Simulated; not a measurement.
Bk, configuration [Rn] 5f8 6d1 7s2 (not the ground configuration).

All-electron calculation, Dirac Kohn-Sham, LDA (Slater exchange, Perdew-Wang correlation), spin-unpolarised, spherical densities, finite nucleus; open shells fill j = l - 1/2 first; Fermi nuclear charge, rms radius 5.82 fm (estimated from 0.836 A^(1/3) + 0.57 fm). Program: a radial shooting solver on a logarithmic mesh with Libxc functionals.

Energy parts (hartree):
part                       energy
total                 -32183.3746
kinetic                40564.6177
electron-nucleus      -84143.7128
Hartree                11908.3582
exchange-correlation    -512.6377

Orbitals (lengths in bohr, moments of r in powers of bohr; r(max) is where P^2 peaks):
| orbital | occ. | eigenvalue (hartree) | r(max) | small-component weight |
|---|---|---|---|---|
| 1s1/2 | 2 | -4836.504 | 0.007368 | 1.44e-01 |
| 2s1/2 | 2 | -922.1132 | 0.04475 | 3.43e-02 |
| 2p1/2 | 2 | -892.2747 | 0.03138 | 3.46e-02 |
| 2p3/2 | 4 | -708.8647 | 0.04099 | 2.86e-02 |
| 3s1/2 | 2 | -236.7662 | 0.1267 | 1.19e-02 |
| 3p1/2 | 2 | -222.8343 | 0.1167 | 1.19e-02 |
| 3p3/2 | 4 | -179.9959 | 0.1357 | 1.01e-02 |
| 3d3/2 | 4 | -157.7841 | 0.1038 | 9.98e-03 |
| 3d5/2 | 6 | -149.3588 | 0.1088 | 9.55e-03 |
| 4s1/2 | 2 | -62.20796 | 0.2811 | 4.40e-03 |
| 4p1/2 | 2 | -55.76949 | 0.2762 | 4.31e-03 |
| 4p3/2 | 4 | -44.29444 | 0.3125 | 3.62e-03 |
| 4d3/2 | 4 | -34.02215 | 0.2993 | 3.41e-03 |
| 4d5/2 | 6 | -31.95166 | 0.3095 | 3.25e-03 |
| 4f5/2 | 6 | -18.40807 | 0.2596 | 2.91e-03 |
| 4f7/2 | 8 | -17.84458 | 0.2640 | 2.84e-03 |
| 5s1/2 | 2 | -14.23392 | 0.5752 | 1.50e-03 |
| 5p1/2 | 2 | -11.61627 | 0.5881 | 1.40e-03 |
| 5p3/2 | 4 | -8.70896 | 0.6615 | 1.15e-03 |
| 5d3/2 | 4 | -4.85606 | 0.7048 | 9.38e-04 |
| 5d5/2 | 6 | -4.42251 | 0.7282 | 8.82e-04 |
| 6s1/2 | 2 | -2.10789 | 1.209 | 3.67e-04 |
| 6p1/2 | 2 | -1.32846 | 1.310 | 2.94e-04 |
| 6p3/2 | 4 | -0.86198 | 1.518 | 2.11e-04 |
| 5f5/2 | 6 | -0.29105 | 0.8848 | 4.48e-04 |
| 5f7/2 | 2 | -0.23440 | 0.9030 | 4.25e-04 |
| 7s1/2 | 2 | -0.17232 | 3.186 | 4.09e-05 |
| 6d3/2 | 1 | -0.08598 | 2.162 | 6.86e-05 |
| 6d5/2 | 0 | -0.06468 | 2.320 | 5.66e-05 |

The highest occupied level is 6d3/2 at -2.340 eV. The electron density at the nucleus is 9.411e+06 e/bohr^3. Summed over all electrons, <r^2> = 95.07 bohr^2, which gives a Langevin (diamagnetic) susceptibility term of -75.3 x 10^-6 cm^3/mol. The density falls to 0.001 e/bohr^3 at r = 5.16 bohr.

Run time: the run behind this needed 0.2 s of wall time on one thread (processor not recorded).
